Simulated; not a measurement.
Ni3+, configuration [Ne] 3s1.75 3p6 3d7 4p0.25 (fractional occupations, a model configuration).

Method: Dirac Kohn-Sham, LDA (Slater exchange, VWN5 correlation), spin-unpolarised, spherical densities, finite nucleus; open shells fill j = l - 1/2 first; Fermi nuclear charge, rms radius 3.7757 fm; computed with a radial shooting solver on a logarithmic mesh with Libxc functionals.

Energy parts (eV):
total: -41213.742
kinetic: 41864.167
electron-nucleus: -98046.447
Hartree: 16587.451
exchange-correlation: -1618.912

Orbitals (lengths in bohr, moments of r in powers of bohr; r(max) is where P^2 peaks; r(90%) holds 90 % of the orbital's charge):
| orbital | occ. | eigenvalue (eV) | r(max) | r(90%) |
|---|---|---|---|---|
| 1s1/2 | 2 | -8237.365 | 0.03546 | 0.0968 |
| 2s1/2 | 2 | -1023.289 | 0.2050 | 0.380 |
| 2p1/2 | 2 | -899.3703 | 0.1630 | 0.350 |
| 2p3/2 | 4 | -881.9231 | 0.1656 | 0.354 |
| 3s1/2 | 1.75 | -152.8144 | 0.6383 | 1.10 |
| 3p1/2 | 2 | -114.8497 | 0.6386 | 1.17 |
| 3p3/2 | 4 | -112.5693 | 0.6463 | 1.18 |
| 3d3/2 | 4 | -50.0344 | 0.6116 | 1.48 |
| 3d5/2 | 3 | -49.7552 | 0.6141 | 1.49 |
| 4p1/2 | 0.25 | -26.6158 | 2.107 | 3.52 |
| 4p3/2 | 0 | -26.3709 | 2.128 | 3.55 |

The highest occupied level is 4p1/2 at -26.616 eV. Summed over all electrons, <r^2> = 14.24 bohr^2, which gives a Langevin (diamagnetic) susceptibility term of -11.3 x 10^-6 cm^3/mol. The density falls to 0.001 e/bohr^3 at r = 2.97 bohr.

Cost: the run behind this took 0.1 s of wall time on one thread (processor not recorded).
